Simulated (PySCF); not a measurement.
**FrSi at TPSSh**

Level: TPSSh. PySCF, spin-free X2C with a Gaussian nucleus, basis sets Fr cc-pVTZ-X2C, Si cc-pVTZ-DK.

For FrSi, the state is ⁴Σ⁻ (quartet), unpaired electrons σ ↑, π ↑↑. The bond length is 3.338 Å and the harmonic wavenumber is 154 cm⁻¹. The force constant is 0.348 mdyn/Å, the rotational constant Be is 0.06087 cm⁻¹ and the anharmonicity ωexe is 0.528 cm⁻¹. The vibration–rotation constant αe is 0.000287 cm⁻¹. The well depth De to Fr + Si is 1.76 eV, the dissociation energy D0 is 1.75 eV and the bond order (Mayer) is 0.83. The dipole moment (positive dipole means Fr(−)Si(+)) is -9.58 D.

These are scalar-relativistic numbers at best; spin–orbit coupling would shift them, the dissociation energy most. The state was picked by a PBE0 search and need not be the measured ground state.
